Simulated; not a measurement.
Consider the redistribution: `[SH][GeH]([Cl])[Cl]` + `O=C=[N][Al]([Cl])[Cl]` → `O=C=[N][GeH]([Cl])[Cl]` + `[SH][Al]([Cl])[Cl]`.

Isolated molecules relaxed with PBE0-D4/def2-TZVP; ΔE leaves out vibrations. CCSD(T)/CBS is the MP2 limit (def2-TZVPP, def2-QZVPP) plus CCSD(T) − MP2 in def2-TZVPP, frozen cores. DFT in def2-TZVPP. For Ge outer-core shells are correlated without core-valence functions, which leaves a few kJ/mol of doubt a bond. Scalar relativity is left out up to krypton. Each species was taken in one conformer, which may not be the lowest.

```csv
level,ΔE (kcal/mol)
revPBE-D4,6.0
r2SCAN,6.8
r2SCAN0,7.0
RPA@PBE/def2-TZVPP,5.4
HF/def2-SVP,8.2
CCSD(T)/def2-TZVPP,5.6
SCS-MP2/def2-QZVPP,6.0
CCSD/CBS(def2),6.6
```

What does CCSD(T)/CBS give? (Estimate.)

The program gave: +6.1 kcal/mol. The listed levels differ from it by -0.1, 0.7, 0.9, -0.7, 2.1, -0.5, -0.1, 0.5 kcal/mol.

Largest T1 diagnostic among the species: 0.014.

In def2-TZVPP, CCSD(T) changes the Hartree–Fock value by −1.5 kcal/mol (the triples alone add −0.5 kcal/mol) and MP2 changes it by −1.5 kcal/mol. Leaving LDA and LC-ωPBE aside and taking each functional with its dispersion term where it has one, the values, not all of them listed here, spread over 1.6 kcal/mol, from PBE-QIDH to BHLYP-D4.

CCSD(T)/CBS has its own doubt, a few kJ/mol and more with outer-core shells, so smaller differences from it don't rank the levels.

Wall times of runs on species here (5 to 7 atoms): revPBE-D4/def2-TZVPP single point (4 runs), 1.1 to 3.5 s each on 2 to 4 threads; PBE0-D4/def2-TZVP vibrational analysis (4 runs), 32 s to 2.1 min each on 2 to 4 threads, plus one NVIDIA H100 GPU for one of the runs. They ran on various AMD EPYC and Arm Neoverse processors. The hosts and some GPUs were shared with other jobs. The program was a development build.
